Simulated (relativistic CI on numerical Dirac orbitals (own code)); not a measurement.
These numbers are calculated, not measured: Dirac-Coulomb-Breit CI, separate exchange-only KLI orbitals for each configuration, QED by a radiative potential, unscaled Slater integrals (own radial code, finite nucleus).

The strongest absorption lines from the ground level of an ion, among the configurations computed and to levels below about 850 eV (vacuum wavelength in nm, gf): 3.0793 (0.1), 3.3657 (1.1), 3.9036 (2.1), 4.6135 (10), 5.7025 (0.73), 6.3745 (1.3e-05).

**Question.** Which ion is it?
A. Rg XXXII
B. Hs XXXI
C. Db XXVIII
D. Rg XXXIV

**Answer.** D. Rg XXXIV has 78 electrons and the ground level 5s2 5p6 5d10 1S_0; the strongest line goes to 5s2 5p6 5d9 5f 1P°_1. The pattern of lines fixes the number of electrons, and along that sequence the line energies rise steadily with the charge (about as its square where n changes within one kind of shell, about linearly where n is kept but much faster in heavy ions where fine structure, which grows about as Z⁴, sets the gap, and irregularly where shells cross), which fixes Z. Configurations outside the model, such as inner-shell arrays, can give stronger lines. At this charge energies of transitions that change n are usually good to better than 1 %, and those within a shell (Δn = 0) to a few per cent.

LS names give the leading component of a level, which can be under half, so a name can repeat, a term be missing and a line seem to break the LS rules.

The run behind this took 1.4 s of wall time on one thread of Arm Neoverse N1. The host was shared with other jobs.
